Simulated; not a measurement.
Values are calculated unless marked as measured or tabulated.
The nuclear charge of the thorium ion Th2+ is varied continuously with 88 electrons held in [Rn] 5f1 6d1. Code: a radial shooting solver on a logarithmic mesh with Libxc functionals. Model: Dirac Kohn-Sham, PBE, spin-unpolarised, spherical densities, finite nucleus; open shells fill j = l - 1/2 first; Fermi nuclear charge, rms radius 5.7848 fm. By the Hellmann-Feynman theorem dE/dZ = E(electron-nucleus)/Z, the electronic potential at the nucleus (averaged over a nucleus of fixed radius).

Z     E (hartree)  E(electron-nucleus)/Z (hartree)   HOMO  e(HOMO) (eV)  <r> HOMO (bohr)
89.6  -26220.2454                         -750.185  5f5/2        -8.900            1.811
89.8  -26370.5695                         -753.057  5f5/2       -11.246            1.717
90    -26521.4684                         -755.934  5f5/2       -13.725            1.644
90.2  -26672.9434                         -758.818  6d3/2       -15.787            2.744
90.4  -26824.9959                         -761.708  6d3/2       -17.665            2.670
90.6  -26977.6273                         -764.606  6d3/2       -19.607            2.603
90.8  -27130.8390                         -767.512  6d3/2       -21.610            2.542
91    -27284.6326                         -770.426  6d3/2       -23.671            2.485

The central difference of E at Z = 90 is -755.935 hartree, to compare with the third column; the second derivative is -14.4 hartree.

Timing: 8 timed runs behind this needed 0.21 to 0.22 s of wall time each (median 0.22 s), on one thread (processor not recorded).
